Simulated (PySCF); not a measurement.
**Two-component Hartree-Fock for At⁶⁵⁺ (astatine, charge +65)**

Start: [Ar] 3d2; 3d3/2 filled at m_j = +1/2, +3/2. Calculated with PySCF 2.14 in an even-tempered Gaussian basis (15 s from 22 bohr⁻², ratio 2.8; 13 p from 29 bohr⁻², ratio 2.8; 8 d from 29 bohr⁻², ratio 2.8; 3 f from 89 bohr⁻², ratio 3): generalised Hartree-Fock with the X2C-1e Hamiltonian and a Gaussian nucleus; one run each with spin-orbit coupling (SO) switched off, then screened by Boettger's factors.

```json
{"spinor shell": "1s1/2", "electrons": "2", "ε, spin-free (eV)": "-101344.8", "ε, screened SO (eV)": "-101292.8", "weight of nominal j (screened SO)": "1.000", "rms radius, screened SO (bohr)": "0.0172"}
{"spinor shell": "2s1/2", "electrons": "2", "ε, spin-free (eV)": "-22527.5", "ε, screened SO (eV)": "-22508.9", "weight of nominal j (screened SO)": "1.000", "rms radius, screened SO (bohr)": "0.0689"}
{"spinor shell": "2p1/2", "electrons": "2", "ε, spin-free (eV)": "-19934.1", "ε, screened SO (eV)": "-21856.2", "weight of nominal j (screened SO)": "1.000", "rms radius, screened SO (bohr)": "0.0580"}
{"spinor shell": "2p3/2", "electrons": "4", "ε, spin-free (eV)": "-19934.1", "ε, screened SO (eV)": "-19202.4", "weight of nominal j (screened SO)": "1.000", "rms radius, screened SO (bohr)": "0.0664"}
{"spinor shell": "3s1/2", "electrons": "2", "ε, spin-free (eV)": "-8684.1", "ε, screened SO (eV)": "-8678.1", "weight of nominal j (screened SO)": "1.000", "rms radius, screened SO (bohr)": "0.170"}
{"spinor shell": "3p1/2", "electrons": "2", "ε, spin-free (eV)": "-7917.6", "ε, screened SO (eV)": "-8421.5", "weight of nominal j (screened SO)": "1.000", "rms radius, screened SO (bohr)": "0.161"}
{"spinor shell": "3p3/2", "electrons": "4", "ε, spin-free (eV)": "-7917.6", "ε, screened SO (eV)": "-7720.7", "weight of nominal j (screened SO)": "1.000", "rms radius, screened SO (bohr)": "0.176"}
{"spinor shell": "3d3/2", "electrons": "2", "ε, spin-free (eV)": "-7334.0", "ε, screened SO (eV)": "-7415.3", "weight of nominal j (screened SO)": "0.999", "rms radius, screened SO (bohr)": "0.149"}
```

| quantity | spin-free | screened SO |
| --- | --- | --- |
| E (hartree) | -18248.54726 | -18301.55704 |
| M_J | 2 | 2 |
| ⟨J²⟩ | 8.000 | 6.004 |
| ⟨L²⟩ | 12.000 | 10.095 |
| ⟨S²⟩ | 2.000 | 1.573 |

Each row is a mean over spinors that exchange with the open shell spreads, by up to 40.823 eV (3p1/2).

Breit and QED terms are absent; they matter most for the inner s and p1/2 levels.

Densities and radii are taken from the X2C orbitals without a picture-change correction, which distorts them close to the nucleus.

Without spin-orbit coupling the j labels of p, d and f shells carry no meaning; the spin-free column gives the mean over the occupied spinors of each nl shell, and its ⟨J²⟩ belongs to a mixture of degenerate components.

Of two timed runs behind this, the shorter took 4.6 s of wall time and the longer 12 s, on one thread of Intel Xeon Platinum 8375C. The hosts were shared with other jobs, which can slow a run. Work shared with other runs, such as the integrals, isn't counted.
